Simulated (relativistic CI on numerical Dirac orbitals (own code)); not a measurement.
## Md4+: 6p photoemission

Computed with this model: Dirac-Coulomb-Breit CI, orbitals from a KLI potential per configuration, model QED (radiative potential, 1s self-energy scaled to tabulated hydrogen-like ionisation energies), valence Slater integrals scaled by 0.9, multiplet model of photoemission in the sudden approximation; configurations [Rn] 5f11 → [Xe] 4f14 5d10 5f11 6s2 6p5; 300 K; Lorentzian 0.8 eV and Gaussian 0.5 eV FWHM. Energies are those of the free ion, without screening or charge transfer. The energies are binding energies and can lie tens of eV above those of solids. S is read from ⟨S²⟩ = S(S + 1).

free ion: ground-state S = 1.42, centroid 76.34 eV. Peaks (eV, height): 69.1 (100), 73.1 (13), 89.1 (61), 89.6 (65).

Strongest unbroadened transitions for free ion:

```
Energy (eV)  Relative strength
      68.79              100.0
      69.31               83.5
      70.03               24.5
      70.11               65.2
      70.49                4.5
      70.60               15.9
      71.07                4.2
      71.55               11.7
      71.57                1.1
      71.69                6.7
      72.69                1.9
      72.84                5.4
      73.25                2.4
      73.34                2.1
      73.47                5.2
      73.98                2.4
      88.91               78.0
      89.75               88.2
```
